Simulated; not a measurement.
Reactions of BFH7NSi2 (`BN([SiH3])[SiH2]F`).

Calculated with an electronic-structure code (gas phase, PBE0-D4/def2-TZVP geometries, no zero-point term in ΔE). CCSD(T)/CBS is the MP2 limit (def2-TZVPP, def2-QZVPP) plus CCSD(T) − MP2 in def2-TZVPP, frozen cores. This one scheme is used for every species. DFT in def2-TZVPP. One conformer a species, not always the lowest.

| reaction | B2PLYP (kJ/mol) | HF/CBS(def2) (kJ/mol) | ωB97M-V (kJ/mol) | MP2/CBS(def2) (kJ/mol) |
| --- | --- | --- | --- | --- |
| `BN([SiH3])[SiH2]F` + `C=CO[SiH2]C` → `C[SiH2]O[SiH2]F` + `BN([SiH3])C=C` | -93 | -96 | -87 | -96 |
| `BN([SiH3])[SiH2]F` + `C[O][AlH][NH2]` → `B[O][AlH][NH2]` + `CN([SiH3])[SiH2]F` | -45 | -46 | -44 | -47 |
| `BN([SiH3])[SiH2]F` + `B1CO[SiH2]1` → `F[SiH2]B1CO[SiH2]1` + `BN[SiH3]` | 69 | 82 | 72 | 80 |
| `BN([SiH3])[SiH2]F` + `COC(C)=N` → `COC(=N)[SiH2]F` + `BN(C)[SiH3]` | 119 | 139 | 123 | 128 |
| `BN([SiH3])[SiH2]F` + `OCO[SiH3]` → `BOCO` + `F[SiH2]N([SiH3])[SiH3]` | 3 | 7 | 0 | 1 |

Question: Give the CCSD(T)/CBS values in the same order. (Estimate.)

Answer: The calculation gave: -92, -44, 72, 124, 0 kJ/mol.

Largest T1 diagnostic: 0.014, for `COC(=N)[SiH2]F`.

Wall times of runs on species here: PBE0-D4/def2-TZVP vibrational analysis (10 runs), 32 s to 4.7 min each. They ran on 2 to 4 threads of various AMD EPYC, Arm Neoverse and Intel Xeon processors (where recorded), plus one NVIDIA H100 GPU for one of the runs. Some shared hosts and GPUs; development build.
